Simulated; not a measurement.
Species: I I. Configuration: [Kr] 4d10 5s2 5p5. Method: Dirac Kohn-Sham, LDA (Slater exchange, Perdew-Wang correlation), spin-unpolarised, spherical densities, point nucleus; open shells fill j = l - 1/2 first; computed with a radial shooting solver on a logarithmic mesh with Libxc functionals.

Normalised radial functions P(r) = r R(r) (large component), r in bohr:

r	4p3/2
0.002129	0.0037
0.00344	0.0091
0.005604	0.0223
0.009057	0.0521
0.01475	0.1163
0.02384	0.2326
0.03884	0.3958
0.06277	0.4830
0.1023	0.2209
0.1653	-0.4430
0.2692	-0.6621
0.4351	0.3988
0.7088	1.2892
1.145	0.7342
1.851	0.1252
3.016	0.0044
4.873	0.0000
7.939	0.0000
12.83	0.0000
20.9	0.0000

4p3/2: eigenvalue -123.75 eV, 2 radial nodes at r = 0.122, 0.378 bohr, <r> = 0.802 bohr, 90 % of the charge inside 1.17 bohr.

The calculation behind this took 0.21 s (wall time) on one thread of Arm Neoverse N1. The host was shared with other jobs, which can slow a run.
